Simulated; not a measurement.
Steps of a relaxation of CH₆AlFSi, SMILES `F[SiH2][CH2][AlH2]` with RKS PBE0-D4/def2-TZVP.

```sh
$ dft run in.yaml --threads 2 --pin off --events-out ev --progress --plain --max-ram 4352MiB
```

```yaml
crystal:
  periodic: [false, false, false]
  atoms:
    - {symbol: F, position_ang: [-2.016378, -1.360270, -1.467076]}
    - {symbol: Si, position_ang: [-1.179715, -0.082096, -0.857145]}
    - {symbol: C, position_ang: [0.250471, -0.667478, 0.186860]}
    - {symbol: Al, position_ang: [1.402826, 0.706017, 1.002591]}
    - {symbol: H, position_ang: [-0.693899, 0.728254, -2.027723]}
    - {symbol: H, position_ang: [-2.146537, 0.728474, -0.036467]}
    - {symbol: H, position_ang: [-0.167446, -1.302076, 1.000529]}
    - {symbol: H, position_ang: [0.891864, -1.305742, -0.462150]}
    - {symbol: H, position_ang: [1.105576, 1.207984, 2.494686]}
    - {symbol: H, position_ang: [2.636439, 1.295932, 0.168996]}
basis:
  gaussian: {orbitals: def2-TZVP}
hamiltonian: {xc: pbe0, dispersion: d4}
relax: {f_tol: 0.005, max_steps: 150}
```

Positions (Å) and forces (eV/Å) along the path, 10 of 10 steps:

```xyz
10
step=1 energy=-18319.4784 eV
F    -2.016   -1.360   -1.467    0.600    0.960    0.438
Si   -1.180   -0.082   -0.857   -0.266   -0.659   -0.184
C     0.250   -0.667    0.187   -0.134   -0.292   -0.086
Al    1.403    0.706    1.003   -0.039   -0.014   -0.019
H    -0.694    0.728   -2.028   -0.150   -0.207    0.247
H    -2.147    0.728   -0.036    0.195   -0.211   -0.223
H    -0.167   -1.302    1.001    0.202    0.289   -0.377
H     0.892   -1.306   -0.462   -0.290    0.283    0.296
H     1.106    1.208    2.495    0.042   -0.070   -0.204
H     2.636    1.296    0.169   -0.160   -0.080    0.113
10
step=2 energy=-18319.5197 eV
F    -2.001   -1.338   -1.455    0.368    0.561    0.269
Si   -1.167   -0.079   -0.847   -0.250   -0.571   -0.179
C     0.251   -0.668    0.187   -0.089   -0.049   -0.063
Al    1.392    0.703    0.995   -0.025   -0.052   -0.017
H    -0.698    0.720   -2.013   -0.014   -0.036    0.064
H    -2.134    0.720   -0.045    0.058   -0.037   -0.034
H    -0.161   -1.297    0.992    0.056    0.099   -0.107
H     0.885   -1.300   -0.456   -0.084    0.098    0.082
H     1.099    1.201    2.474   -0.001   -0.005   -0.024
H     2.617    1.287    0.172   -0.020   -0.007    0.009
10
step=3 energy=-18319.5310 eV
F    -1.988   -1.325   -1.445    0.017    0.031    0.013
Si   -1.164   -0.084   -0.845   -0.032   -0.067   -0.023
C     0.247   -0.667    0.183    0.005    0.024    0.002
Al    1.388    0.698    0.992   -0.022    0.004   -0.015
H    -0.691    0.713   -2.004    0.006    0.021   -0.010
H    -2.123    0.715   -0.041   -0.007    0.021    0.009
H    -0.162   -1.290    0.986   -0.002   -0.018    0.023
H     0.880   -1.293   -0.457    0.020   -0.017   -0.010
H     1.088    1.198    2.466    0.004    0.000    0.008
H     2.608    1.283    0.167    0.011    0.000    0.002
10
step=4 energy=-18319.5312 eV
F    -1.990   -1.324   -1.445   -0.004   -0.002   -0.002
Si   -1.165   -0.086   -0.845   -0.006   -0.006   -0.004
C     0.247   -0.668    0.183   -0.007    0.001   -0.007
Al    1.384    0.700    0.989    0.007   -0.004    0.004
H    -0.692    0.715   -2.003    0.005    0.003    0.000
H    -2.122    0.717   -0.041    0.002    0.003    0.005
H    -0.160   -1.292    0.988    0.004    0.000    0.003
H     0.882   -1.294   -0.456    0.004    0.000    0.003
H     1.089    1.199    2.465   -0.004    0.002   -0.001
H     2.610    1.282    0.169   -0.001    0.001   -0.001
10
step=5 energy=-18319.5312 eV
F    -1.998   -1.321   -1.447    0.005    0.001    0.004
Si   -1.166   -0.088   -0.845    0.000    0.002   -0.003
C     0.247   -0.669    0.180    0.015   -0.010    0.012
Al    1.383    0.699    0.988   -0.002    0.011   -0.002
H    -0.691    0.715   -2.002    0.000    0.002   -0.004
H    -2.118    0.717   -0.037   -0.003    0.002    0.002
H    -0.154   -1.293    0.989   -0.006   -0.003   -0.003
H     0.887   -1.293   -0.456   -0.007   -0.002   -0.006
H     1.082    1.202    2.462   -0.001   -0.001    0.000
H     2.611    1.280    0.171    0.001   -0.002    0.000
10
step=6 energy=-18319.5313 eV
F    -1.995   -1.322   -1.446    0.000    0.000    0.000
Si   -1.165   -0.087   -0.845    0.000    0.002    0.001
C     0.247   -0.670    0.181    0.005   -0.006    0.001
Al    1.383    0.700    0.988    0.000    0.001    0.000
H    -0.691    0.715   -2.002   -0.001    0.000    0.001
H    -2.118    0.718   -0.038    0.001    0.000    0.000
H    -0.156   -1.294    0.988    0.000    0.001   -0.002
H     0.885   -1.295   -0.457   -0.002    0.001    0.000
H     1.082    1.202    2.462   -0.001    0.001   -0.001
H     2.610    1.281    0.170    0.000    0.000    0.001
10
step=7 energy=-18319.5313 eV
F    -1.997   -1.320   -1.444    0.000    0.000    0.000
Si   -1.165   -0.087   -0.844    0.000    0.000    0.000
C     0.249   -0.672    0.180    0.000   -0.001   -0.001
Al    1.382    0.700    0.988    0.000    0.000    0.000
H    -0.692    0.716   -2.001    0.000    0.000    0.000
H    -2.116    0.718   -0.034    0.000    0.000    0.001
H    -0.154   -1.296    0.986    0.000    0.000    0.000
H     0.886   -1.296   -0.460    0.000    0.000    0.000
H     1.074    1.207    2.458   -0.001    0.001    0.000
H     2.614    1.278    0.173    0.000    0.000    0.000
10
step=8 energy=-18319.5313 eV
F    -2.001   -1.318   -1.440    0.002    0.001    0.001
Si   -1.165   -0.087   -0.841    0.000   -0.006    0.001
C     0.253   -0.674    0.176   -0.003    0.008   -0.003
Al    1.381    0.700    0.986    0.001   -0.005    0.001
H    -0.696    0.717   -1.999   -0.001    0.002   -0.001
H    -2.111    0.718   -0.026   -0.001    0.002    0.000
H    -0.148   -1.300    0.982   -0.001   -0.002    0.003
H     0.889   -1.295   -0.466    0.003   -0.002   -0.002
H     1.056    1.219    2.449    0.001    0.002   -0.002
H     2.624    1.268    0.182   -0.001    0.001    0.002
10
step=9 energy=-18319.5313 eV
F    -2.003   -1.318   -1.438    0.000   -0.002    0.000
Si   -1.165   -0.087   -0.840    0.000    0.004    0.001
C     0.254   -0.675    0.174   -0.001    0.005   -0.002
Al    1.382    0.699    0.986   -0.001    0.005    0.001
H    -0.699    0.718   -1.998    0.001   -0.001    0.000
H    -2.110    0.718   -0.023    0.000   -0.002    0.001
H    -0.146   -1.303    0.980    0.000   -0.001    0.000
H     0.890   -1.295   -0.469    0.001   -0.001    0.000
H     1.050    1.226    2.445    0.000   -0.003   -0.001
H     2.629    1.265    0.187    0.000   -0.004    0.000
10
step=10 energy=-18319.5313 eV
F    -2.002   -1.318   -1.438    0.000   -0.002    0.000
Si   -1.166   -0.087   -0.840    0.001    0.003    0.000
C     0.254   -0.674    0.174   -0.002    0.004   -0.001
Al    1.382    0.700    0.986    0.003    0.000    0.002
H    -0.699    0.718   -1.999    0.000   -0.001    0.000
H    -2.111    0.718   -0.024    0.000   -0.002    0.000
H    -0.146   -1.302    0.980    0.000    0.000    0.000
H     0.891   -1.294   -0.469    0.000    0.000    0.000
H     1.051    1.225    2.445   -0.001   -0.001   -0.002
H     2.631    1.263    0.188   -0.001   -0.001    0.000
```

Hardware: 2 threads of an Arm Neoverse V1 on a shared host. Wall time 46 s, peak host memory 0.39 GiB.
